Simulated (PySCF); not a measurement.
W(AsH3)(CO)5, C5H3AsO5W (singlet state).
Structure used (PBE0-D3(BJ)/def2-SVP), in Å, numbered top down from 1:
```xyz
15
C5H3AsO5W angstrom
W     -0.038   -0.004   -0.498
As     0.166   -0.016    2.111
H      1.497    0.267    2.773
H     -0.170   -1.267    2.894
H     -0.660    0.947    2.934
C     -0.196    0.006   -2.505
O     -0.286    0.011   -3.649
C      2.018   -0.029   -0.660
O      3.159   -0.041   -0.754
C     -2.094    0.025   -0.335
O     -3.236    0.043   -0.256
C     -0.016    2.058   -0.489
O     -0.006    3.203   -0.493
C     -0.073   -2.066   -0.509
O     -0.098   -3.211   -0.520
```

Computed at PBE0/pcSseg-1 (def2-TZVP on W) (PySCF, non-relativistic but for the core potentials past Kr), with Q(75As) = 0.314 b, Q(17O) = −0.0256 b: As2, 75As (I = 3/2): χzz = -141.1 MHz, η = 0.003; O7, 17O (I = 5/2): χzz = 0.908 MHz, η = 0.005; O9, 17O (I = 5/2): χzz = 1.455 MHz, η = 0.198; O11, 17O (I = 5/2): χzz = 1.427 MHz, η = 0.309.

Question: Find the zero-field quadrupole resonance frequencies of 75As at As2.

Answer: From ν = (|χ|/2)√(1 + η²/3): ν = 70.56 MHz (arsenic bonded to W and 3 H).

Question: Where would the pure quadrupole (NQR) lines of 17O at O7 fall for the rigid, isolated species?

Answer: From the eigenvalues of H = χ/[4I(2I − 1)] × [3Iz² − I(I + 1) + η(Ix² − Iy²)], steps between neighbouring levels, labelled as for η = 0: ±1/2↔±3/2 0.136 MHz, ±3/2↔±5/2 0.272 MHz (oxygen bonded to C).

Question: Where would the pure quadrupole (NQR) lines of 17O at O9 fall for the rigid, isolated species?

Answer: From the eigenvalues of H = χ/[4I(2I − 1)] × [3Iz² − I(I + 1) + η(Ix² − Iy²)], steps between neighbouring levels, labelled as for η = 0: ±1/2↔±3/2 0.227 MHz, ±3/2↔±5/2 0.433 MHz (oxygen bonded to C).

Question: Where would the pure quadrupole (NQR) lines of 17O at O11 fall for the rigid, isolated species?

Answer: From the eigenvalues of H = χ/[4I(2I − 1)] × [3Iz² − I(I + 1) + η(Ix² − Iy²)], steps between neighbouring levels, labelled as for η = 0: ±1/2↔±3/2 0.235 MHz, ±3/2↔±5/2 0.420 MHz (oxygen bonded to C).

In a crystal, neighbours and librations shift these lines. Atoms past krypton carry effective core potentials; spin–orbit coupling is left out. The calculation is non-relativistic apart from the core potentials, for arsenic too. The small basis limits the accuracy of the gradients.

Time and hardware: the PBE0/pcSseg-1 W:def2-TZVP NMR shielding run behind this (15 atoms in its input) took 5.1 min (wall time) on one thread of Intel Xeon at 2.5 GHz, with a peak memory of 1.6 GiB. The host was shared with other jobs.
